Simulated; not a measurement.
Question: Species: At. Configuration: [Hg] 6p5. Method: scalar-relativistic Kohn-Sham, r2SCAN, spin-unpolarised, spherical densities, finite nucleus; meta-GGA in the generalised Kohn-Sham scheme; Fermi nuclear charge, rms radius 5.5391 fm; computed with a radial shooting solver on a logarithmic mesh with Libxc functionals. Some entries of the table are withheld. Estimate them.

| orbital | occ. | eigenvalue (eV) | <r> (bohr) | r(max) (bohr) |
|---|---|---|---|---|
| 1s | 2 | -95971.98 | 0.01529 | 0.009301 |
| 2s | 2 | -17431.48 | 0.06430 | 0.05431 |
| 2p | 6 | -14827.24 | (1) | 0.04555 |
| 3s | 2 | -4265.940 | 0.1658 | 0.1532 |
| 3p | 6 | -3524.078 | 0.1684 | 0.1540 |
| 3d | 10 | -2799.333 | 0.1529 | 0.1258 |
| 4s | 2 | -1012.384 | 0.3632 | 0.3434 |
| 4p | 6 | -768.4420 | 0.3880 | 0.3633 |
| 4d | 10 | -495.0911 | (2) | 0.3683 |
| 4f | 14 | -196.6035 | 0.4179 | 0.3284 |
| 5s | 2 | -189.8127 | 0.7911 | 0.7372 |
| 5p | 6 | -119.5837 | 0.8961 | 0.8197 |
| 5d | 10 | -40.6199 | 1.122 | 0.9635 |
| 6s | 2 | -19.9594 | 1.971 | 1.722 |
| 6p | 5 | -6.9326 | 2.618 | 2.171 |

Answer: 
(1) 2p <r> (bohr): 0.05883
(2) 4d <r> (bohr): 0.4062

Run time: the run behind this took 0.14 s of wall time on one thread of Arm Neoverse V2. The host was shared with other jobs, which can slow a run.
